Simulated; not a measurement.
Reactions of `O[SiH2]C(O)O`.

Gas-phase electronic energies from the program, PBE0-D4/def2-TZVP geometries. CBS: MP2 limit from def2 TZ/QZ plus the TZ coupled-cluster correction, frozen cores. This one scheme is used for every species. Functionals use def2-TZVPP. For Ge outer-core shells are correlated without core-valence functions, which leaves a few kJ/mol of doubt a bond. Scalar relativity is left out up to krypton. Each species was taken in one conformer, which may not be the lowest.

```
                                                                         reaction  CCSD(T)/CBS(def2) (eV)
                `O[SiH2]C(O)O` + `O[SiH2][SiH3]` → `O[SiH2]O[SiH2][SiH3]` + `OCO`                       ?
            `O[SiH2]C(O)O` + `O[Si](F)(F)CCl` → `O[SiH2]C[Si](O)(F)F` + `OC(O)Cl`                       ?
`O[SiH2]C(O)O` + `C[SiH2][SiH2][SiH2]F` → `O[SiH2][SiH2][SiH2]F` + `C[SiH2]C(O)O`                    0.14
                            `O[SiH2]C(O)O` + `CC(N)O` → `C[SiH2]C(O)O` + `NC(O)O`                    1.02
                  `O[SiH2]C(O)O` + `OC(O)[SiH3]` → `OC(O)[SiH2][SiH3]` + `OC(O)O`                    0.95
                        `O[SiH2]C(O)O` + `S[SiH2]Cl` → `O[SiH2]S[SiH2]Cl` + `OCO`                   -1.03
  `O[SiH2]C(O)O` + `[OH][GeH2][O][SiH3]` → `O[SiH2][O][GeH2][OH]` + `OC(O)[SiH3]`                       ?
                  `O[SiH2]C(O)O` + `CN[SiH](C)O` → `C[SiH](O)N[SiH2]O` + `CC(O)O`                   -1.69
                                        `O[SiH2]C(O)O` + NH₃ → `NC(O)O` + silanol                    0.10
                      `O[SiH2]C(O)O` + `BCO[SiH3]` → `BC[SiH2]O` + `OC(O)O[SiH3]`                   -1.17
```

(1) Fill in the missing values. (Estimate.)

Largest T1 diagnostic: 0.013, for `O[SiH2][SiH2][SiH2]F`.

## Answers

(1) The calculation gave: `O[SiH2]C(O)O` + `O[SiH2][SiH3]` → `O[SiH2]O[SiH2][SiH3]` + `OCO`: -1.59 eV; `O[SiH2]C(O)O` + `O[Si](F)(F)CCl` → `O[SiH2]C[Si](O)(F)F` + `OC(O)Cl`: -0.81 eV; `O[SiH2]C(O)O` + `[OH][GeH2][O][SiH3]` → `O[SiH2][O][GeH2][OH]` + `OC(O)[SiH3]`: -0.17 eV.

Wall times of runs on species here (4 to 15 atoms): PBE0-D4/def2-TZVPP single point (27 runs), 0.46 to 6.5 s each on 2 to 4 threads, plus one NVIDIA H100 GPU for 3 of the runs; PBE0-D4/def2-TZVP vibrational analysis (14 runs), 7.5 s to 3.7 min each on 2 to 4 threads. They ran on various AMD EPYC, Arm Neoverse and Intel Xeon processors (where recorded). Some hosts and some GPUs were shared with other jobs. The program was a development build.
